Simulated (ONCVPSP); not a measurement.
## Plane-wave convergence, ONCV potential for Es

```
Element                 : Es
Generator               : ONCVPSP 4.0.1
Type                    : optimised norm-conserving Vanderbilt (ONCV)
Functional              : PBE
Relativity              : scalar-relativistic
Frozen core             : [Xe] 4f14 5d10
Valence charge          : 21
Reference configuration : 5f10 6s2 6p6 6d1 7s2
Partial waves           : 6s+7s: rc 2.00 bohr, ncon 5, nbas 9, qcut 5.4 1/bohr, 2 projectors; 6p: rc 2.60 bohr, ncon 4, nbas 7, qcut 6 1/bohr, 1 projector; 6d: rc 3.25 bohr, ncon 3, nbas 8, qcut 5.4 1/bohr, 1 projector; 5f: rc 1.00 bohr, ncon 5, nbas 9, qcut 12.3 1/bohr, 2 projectors, debl 1.5 Ha
Local potential         : polynomial inside 0.90 bohr (lpopt 5, dvloc0 0 Ha)
Core correction         : polynomial model core, fcfact 0.25
```

Problem. For each optimised wave give the share of its norm inside rc, the residual kinetic energy above qcut (Ha) and the cutoffs (Ha) for errors of 10, 1, 0.1 and 0.01 mHa per electron.

Solution.

```csv
wave,norm inside rc,residual KE,10 mHa,1 mHa,0.1 mHa,0.01 mHa
6s,0.951,4.5e-04,10.4,13.6,45.6,58.2
7s,0.061,1.8e-04,8.2,12.2,16.9,50.3
6p,0.950,3.7e-08,5.0,6.5,7.8,12.4
6d,0.601,2.2e-10,4.6,6.5,8.2,9.7
5f,0.491,3.3e-03,67.8,119.8,305.1,344.5
f projector 2,0.066,7.7e-04,57.6,73.9,111.8,202.8
```

The occupied waves need 120 Ha and 305 Ha for 1 and 0.1 mHa. Note: ghosts flagged at negative energy: s at -477.2 eV, p at -256.1 eV, d at -89.9 eV; GHOST(+) flagged for s at 166.2 eV. A true bound ghost makes a file unfit for plane-wave use.

The ONCVPSP run behind this needed 7.2 s (wall time) on one thread (processor not recorded).
